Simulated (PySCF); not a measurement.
Al2(mu-OH)2(H)4 (Al2H6O2), SMILES [OH][AlH2].[AlH2][OH] (of the two monomers; the molecule is their bridged dimer), neutral, multiplicity 1. Atoms are numbered in the order given.

```xyz
10

Al     0.0000     0.0000     1.4443
Al     0.0000     0.0000    -1.4443
O      0.0000     1.1915     0.0000
H      0.0000     2.1558     0.0000
H      1.3840     0.0000     2.2187
H     -1.3840     0.0000     2.2187
O      0.0000    -1.1915     0.0000
H      0.0000    -2.1558     0.0000
H      1.3840     0.0000    -2.2187
H     -1.3840     0.0000    -2.2187
```
Charge 0, spin multiplicity 1.

The structure is a stationary point at TPSSh-D3(BJ)/def2-SVP. A frequency run showed that this geometry is not a minimum. The isomer is the one that the SMILES or the coordinates give; other isomers of the formula were not compared.

Two levels are set side by side: PBE/pcSseg-1 (PySCF) and HF/pcSseg-1 (PySCF). GIAO shifts against H2O (¹⁷O), TMS (¹H) at the same level; non-relativistic, no solvent, atoms listed together averaged. Differences are taken from unrounded values.

| quantity | HF |
|---|---|
| δ(¹⁷O) of O3, O7 (ppm) | 13.5 |
| δ(¹H) of H4, H8 (ppm) | 2.51 |
| δ(¹H) of H5, H6, H9, H10 (ppm) | 4.29 |

**Question.** What does PBE give, and how far is it from HF? (Estimate from the structure and the level; the computed values follow.)

**Answer.** 
```csv
quantity,PBE,PBE minus HF
"δ(¹⁷O) of O3, O7 (ppm)",30.0,16.5
"δ(¹H) of H4, H8 (ppm)",1.38,-1.13
"δ(¹H) of H5, H6, H9, H10 (ppm)",4.98,0.69
```

Rough cost on one machine, each run with all the roots and properties that it gave: HF against PBE within a factor of 2.
